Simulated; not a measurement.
Program: an electronic-structure code. Geometries: PBE0-D4/def2-TZVP. ΔE: electronic, gas phase. CCSD(T)/CBS is frozen-core, at the limit of the def2 triple- and quadruple-zeta sets. Functionals use def2-TZVPP. B3LYP here is the variant with VWN-RPA as its local correlation; programs differ in this. HSE06 is defined as in plane-wave codes. One conformer a species, not always the lowest.

`C#C[SiH](C)OC` → `C#COC` + `C[SiH]`  (silylene formation by 1,1-elimination)

```json
{"level": "r2SCAN-D4", "ΔE (kJ/mol)": "466.8", "difference from CCSD(T)/CBS": "-0.5"}
{"level": "B97M-V", "ΔE (kJ/mol)": "451.2", "difference from CCSD(T)/CBS": "-16.1"}
{"level": "ωB97X-V", "ΔE (kJ/mol)": "457.8", "difference from CCSD(T)/CBS": "-9.5"}
{"level": "BLYP", "ΔE (kJ/mol)": "407.1", "difference from CCSD(T)/CBS": "-60.2"}
{"level": "PBE0", "ΔE (kJ/mol)": "438.9", "difference from CCSD(T)/CBS": "-28.4"}
{"level": "B3LYP", "ΔE (kJ/mol)": "427.5", "difference from CCSD(T)/CBS": "-39.8"}
{"level": "r2SCANh", "ΔE (kJ/mol)": "465.2", "difference from CCSD(T)/CBS": "-2.1"}
{"level": "HSE06", "ΔE (kJ/mol)": "438.8", "difference from CCSD(T)/CBS": "-28.5"}
{"level": "LC-ωPBE", "ΔE (kJ/mol)": "455.7", "difference from CCSD(T)/CBS": "-11.6"}
{"level": "CCSD(T)/def2-SVP", "ΔE (kJ/mol)": "417.2", "difference from CCSD(T)/CBS": "-50.1"}
{"level": "HF/def2-TZVPP", "ΔE (kJ/mol)": "447.1", "difference from CCSD(T)/CBS": "-20.2"}
{"level": "HF/def2-QZVPP", "ΔE (kJ/mol)": "448.8", "difference from CCSD(T)/CBS": "-18.5"}
{"level": "SCS-MP2/def2-QZVPP", "ΔE (kJ/mol)": "474.4", "difference from CCSD(T)/CBS": "7.1"}
{"level": "CCSD/def2-QZVPP", "ΔE (kJ/mol)": "460.1", "difference from CCSD(T)/CBS": "-7.2"}
{"level": "CCSD(T)/def2-QZVPP", "ΔE (kJ/mol)": "462.7", "difference from CCSD(T)/CBS": "-4.6"}
{"level": "CCSD/CBS(def2)", "ΔE (kJ/mol)": "464.5", "difference from CCSD(T)/CBS": "-2.8"}
{"level": "CCSD(T)/CBS", "ΔE (kJ/mol)": "467.3", "difference from CCSD(T)/CBS": "0"}
```

Largest T1 diagnostic among the species: 0.012.

From r2SCAN to r2SCAN0 (25 % exact exchange), in def2-TZVPP and without D4, ΔE moves by +4.2 kJ/mol. At CCSD(T), def2-SVP lies −50.1 kJ/mol from the extrapolated value and def2-TZVPP −12.3 kJ/mol. Leaving LDA and LC-ωPBE aside and taking each functional with its dispersion term where it has one, the values, not all of them listed here, spread over 43.4 kJ/mol, from BLYP-D4 to r2SCAN0-D4. LDA lies +25.9 kJ/mol from PBE without D4.

CCSD(T)/CBS has its own doubt, a few kJ/mol and more with outer-core shells, so smaller differences from it don't rank the levels.

Wall-clock times of runs on species here (6 to 14 atoms): BLYP-D4/def2-TZVPP single point (3 runs), 1 to 2.6 s each on 2 to 3 threads, plus one NVIDIA H100 GPU for one of the runs; r2SCAN0-D4/def2-TZVPP single point (3 runs), 2 to 6 s each on 2 to 3 threads, plus one NVIDIA H100 GPU for one of the runs; CCSD(T)/def2-TZVPP single point (3 runs), 4.3 s to 1.8 min each on 2 to 3 threads, plus one NVIDIA H100 GPU for one of the runs; CCSD(T)/def2-QZVPP single point (3 runs), 71 s to 5.1 min each on 2 to 3 threads, plus one NVIDIA H100 GPU for 2 of the runs. The processor wasn't recorded. Some GPUs were shared, so the times are rough. The program was a development build.
